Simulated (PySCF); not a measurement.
Bonds (- single, = double, # triple, : aromatic): C1=C2, C2-C3, C3-Si4, Si4-C5, Si4-C6, Si4-O7, O7-Si8. C1 carries H9, H10; C2 carries H11; C3 carries H12, H13; C5 carries H14, H15, H16; C6 carries H17, H18, H19; Si8 carries H20, H21, H22. H9 is cis to C3; H10 is trans to C3.

Equivalent nuclei averaged, non-relativistic, single conformer, in vacuum. Shielding tensors at KT2/pcSseg-1 (GIAO); geometry: PBE0-D3(BJ)/def2-SVP; PySCF 2.14.

δ = σ(ref) − σ, references computed at the same level: $^{13}$C, $^{1}$H, $^{29}$Si vs TMS; $^{17}$O against H2O.

```tsv
atoms	nucleus	count	δ (ppm)
Si8	$^{29}$Si	1	-41.2
C1	$^{13}$C	1	?
H9	$^{1}$H	1	5.24
H14/H15/H16/H17/H18/H19	$^{1}$H	6	0.12
H20/H21/H22	$^{1}$H	3	5.21
C5/C6	$^{13}$C	2	-0.2
H10	$^{1}$H	1	5.19
C2	$^{13}$C	1	?
O7	$^{17}$O	1	?
Si4	$^{29}$Si	1	14.7
C3	$^{13}$C	1	30.6
H12/H13	$^{1}$H	2	1.66
H11	$^{1}$H	1	?
```

**Question.** Estimate the values marked ?.

**Answer.** 
- C2: 132.7 ppm, alkene CH; an sp2 carbon of a C=C bond
- C1: 114.1 ppm, terminal =CH2 carbon; an sp2 carbon of a C=C bond
- H11: 5.84 ppm, hydrogen on an alkene CH; attached to an sp2 carbon and in the plane of the double bond
- O7: 34.7 ppm, oxygen bonded to 2 Si

Shifts are as computed. Against solution values, carbons near 30 ppm lie about +2 ppm off and those near 130 ppm about -5 ppm. Of 1211 compounds with measured shifts, 218 miss one by over three times the rms of a fit or turn the order of signals round; such compounds aren't used in these exercises. Experimental scales use liquid or dissolved standards, which lie at an offset from isolated H2O (liquid H2O: subtract about 36 ppm).

Run time: the KT2/pcSseg-1 NMR shielding run behind this (22 atoms in its input) took 1.7 min of wall time on one thread of Arm Neoverse N1, with a peak memory of 0.93 GiB. The host was shared, so the time is rough.
